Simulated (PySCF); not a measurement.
Ga(H)2(Me)(PH3) (CH8GaP), SMILES P.[CH3][GaH2] (of its parts, which are bonded in the computed structure), neutral, multiplicity 1. Atoms are numbered in the order given.

```xyz
11

Ga    -0.4789    -0.6328     0.0000
H     -1.2921    -0.5680     1.3494
H     -1.2921    -0.5680    -1.3494
C      1.3098    -1.4915     0.0000
H      1.1755    -2.5867     0.0000
H      1.9000    -1.2377    -0.8950
H      1.9000    -1.2377     0.8950
P      0.2233     1.8190     0.0000
H      1.0105     2.3242     1.0691
H      1.0105     2.3242    -1.0691
H     -0.7729     2.8306     0.0000
```
Charge 0, spin multiplicity 1.

Coordinates come from a r2SCAN-D4/def2-SVP optimisation. The structure was generated by enumeration; whether it is a known compound was not checked.

Method: PBE/def2-TZVP run with PySCF.

ESP charges are fitted to the potential on shells at 1.4 to 2.0 van der Waals radii. Atomic charges (e):

| atom | IAO | ESP fit | Löwdin | meta-Löwdin |
|---|---|---|---|---|
| Ga1 | 0.23 | 0.52 | -0.13 | 0.05 |
| H2 | -0.14 | -0.25 | -0.09 | -0.08 |
| H3 | -0.14 | -0.25 | -0.09 | -0.08 |
| C4 | -0.72 | -0.55 | -0.53 | -0.56 |
| H5 | 0.15 | 0.12 | 0.13 | 0.13 |
| H6 | 0.14 | 0.10 | 0.12 | 0.11 |
| H7 | 0.14 | 0.10 | 0.12 | 0.11 |
| P8 | 0.27 | 0.05 | 0.38 | 0.19 |
| H9 | 0.02 | 0.06 | 0.03 | 0.04 |
| H10 | 0.02 | 0.06 | 0.03 | 0.04 |
| H11 | 0.02 | 0.05 | 0.03 | 0.04 |
